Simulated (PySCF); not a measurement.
Which level of theory gave which numbers?

Compound: Ga(CNMe)F3, C2H3F3GaN.
SMILES: `C[N+]#[C-]->[Ga]([F])([F])[F]`

The closed-shell ground state was solved 3 times with PySCF (density fitting, gas phase), always in the pcSseg-1 (pcSseg-2 on Ga) basis (180 functions), with these functionals: B3LYP, PBE and PBE0. Geometry: PBE0-D3(BJ)/def2-SVP; no solvent, vibrations or thermal averaging. Relativistic effects, spin–orbit coupling among them, are left out although an element past zinc is present.

```
row  total energy (Eh)  HOMO (eV)  LUMO (eV)  dipole (D)
  P         -2357.3435      -9.72      -1.90        9.79
  Q         -2356.5552      -7.93      -2.67        9.76
  R         -2356.5830     -10.06      -1.65        9.83
```

Question: Which functional belongs to which row?

Answer: P = B3LYP, Q = PBE, R = PBE0. By rising HOMO–LUMO gap: PBE (GGA) 5.26 eV; B3LYP (global hybrid, 20 % exact exchange) 7.82 eV; PBE0 (global hybrid, 25 % exact exchange) 8.41 eV. Total energies of different functionals aren't bounds to one another; each is stationary for its own functional.

Wall time of the runs with 10 atoms in the input: B3LYP/pcSseg-1 Ga:pcSseg-2 NMR shielding, 14 s; PBE/pcSseg-1 Ga:pcSseg-2 NMR shielding, 19 s; PBE0/pcSseg-1 Ga:pcSseg-2 NMR shielding, 19 s. They ran on one thread of Intel Xeon 6975P-C. This isn't a like-for-like benchmark. The hosts were shared, so the times are rough.
